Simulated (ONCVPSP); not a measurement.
# PBEsol ONCV dataset for nickel, scalar-relativistic all-electron reference.

ONCVPSP 4.0.1 was run on this input:

```
# ATOM AND REFERENCE CONFIGURATION
# atsym  z   nc   nv     iexc    psfile
  Ni 28.00    4    3  -116133      upf
#
#   n    l    f
    1    0    2.00
    2    0    2.00
    2    1    6.00
    3    0    2.00
    3    1    6.00
    3    2    8.00
    4    0    1.50
#
# PSEUDOPOTENTIAL AND OPTIMIZATION
# lmax
    2
#
#   l,   rc,      ep,       ncon, nbas, qcut
    0    1.60    0.00    4    9    3.80
    1    0.95    0.00    5    9   17.10
    2    1.30    0.00    3    7   11.00
#
# LOCAL POTENTIAL
# lloc, lpopt,  rc(5),   dvloc0
    4    1    0.90    2.00
#
# VANDERBILT-KLEINMAN-BYLANDER PROJECTORs
# l, nproj, debl
    0    2    2.40
    1    2    2.00
    2    2    3.80
#
# MODEL CORE CHARGE
# icmod, fcfact, rcfact
    3    3.25    1.45
#
# LOG DERIVATIVE ANALYSIS
# epsh1, epsh2, depsh
   -4.00    5.00    0.02
#
# OUTPUT GRID
# rlmax, drl
    6.00    0.01
#
# TEST CONFIGURATIONS
# ncnf
    4
# nvcnf
#   n    l    f
    3
    3    1    6.00
    3    2    8.00
    4    0    2.00
#
    3
    3    1    6.00
    3    2    8.00
    4    0    1.00
#
    3
    3    1    6.00
    3    2    8.00
    4    0    0.00
#
    3
    3    1    6.00
    3    2    7.00
    4    0    0.00
#
```

Command:

```bash
oncvpsp.x < Ni.dat > Ni.out
```

The program printed (shortened: citation, most of the input echo, consistency checks and plot data are left out):

```
ONCVPSP  (Optimized Norm-Conservinng Vanderbilt PSeudopotential)
scalar-relativistic version 4.0.1

#   n    l    f        energy (Ha)
    1    0    2.00    -3.0166474E+02
    2    0    2.00    -3.6203442E+01
    2    1    6.00    -3.1180375E+01
    3    0    2.00    -4.2310562E+00
    3    1    6.00    -2.7788813E+00
    3    2    8.00    -4.8636763E-01
    4    0    1.50    -3.4167408E-01

Reference configufation results
  iterations    30
  all-electron total energy (Ha)   -1.51909885D+03

Begin loop to  construct optimized pseudo wave functions
and semi-local pseudopoentials for all angular momenta

   Wellstate for l =  0  n =  6
     eigenvalue =   2.0583
     asymptotic potential =   2.5583
     half-point radius =  3.8664

Calculating optimized projector #   1

 for l=   0

    Fraction of norm inside rc  0.123752
    Optimizing pswf for qcut=   3.80 a_B^-1,  ecut=   7.24 Ha

optimize: ERROR ps0norm > uunorm, code will stop
```

The run stopped because the continuity conditions at rc already need more norm inside rc than the all-electron wave has, so norm conservation cannot be met.

The run took about 0.29 s on one core of a shared server CPU.
